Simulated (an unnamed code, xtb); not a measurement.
A geometry optimisation of CH2ClFSi+ with r2SCAN-D4/def2-SVP

The starting geometry of this gas-phase doublet has its atoms placed at random.

```yaml
atoms:
  - { symbol: C, position_ang: [-0.6122, 0.4786, -0.9008] }
  - { symbol: Cl, position_ang: [0.5463, -1.5506, -0.6319] }
  - { symbol: F, position_ang: [-0.9091, -1.0716, -1.4446] }
  - { symbol: Si, position_ang: [0.8423, -0.5049, 1.4039] }
  - { symbol: H, position_ang: [1.7654, 0.1726, 0.2077] }
  - { symbol: H, position_ang: [0.1488, -0.6103, -1.4865] }
```

Task: One run relaxed it with r2SCAN-D4/def2-SVP. What is a likely outcome?

Result: It ends as a structure with Cl2 bridging H6 and Si4, given below by its coordinates. Distances that change by over a tenth: Si4–H5 (1.66 → 1.49 Å). Contacts that open: Cl2–F3 (1.73 → 4.21 Å). Contacts that close: C1–F3 (1.67 → 1.25 Å), C1–Si4 (2.90 → 1.78 Å).

The energy falls by 11.11 eV over 23 steps:

| step | E − E(last) (eV) |
| --- | --- |
| 1 | 11.110 |
| 3 | 5.986 |
| 6 | 1.739 |
| 8 | 0.605 |
| 11 | 0.281 |
| 13 | 0.176 |
| 16 | 0.025 |
| 18 | 0.004 |
| 21 | 0.000 |
| 23 | 0.000 |

Final geometry (Å):

```xyz
6

C    -0.6505    0.7418   -0.5160
Cl    1.4533   -1.8785   -1.2004
F    -1.6874    0.9251   -1.1873
Si    0.3666   -0.3598    0.4471
H     1.6169    0.4097    0.6980
H     0.6828   -2.9244   -1.0937
```

From the same start GFN2-xTB ends elsewhere, differing in C1–Cl2 (1.69 against 3.43 Å here), C1–Si4 (3.41 against 1.78 Å here), C1–H6 (1.08 against 3.94 Å here), Cl2–H6 (2.43 against 1.30 Å here).

From so rough a start the end depends on the optimiser's path, so another program may land elsewhere. The end wasn't checked by frequencies. Open shells are spin-unrestricted. Run with the unnamed code, 110 s on 1 thread of Intel(R) Xeon(R) 6975P-C (Granite Rapids) (shared host).
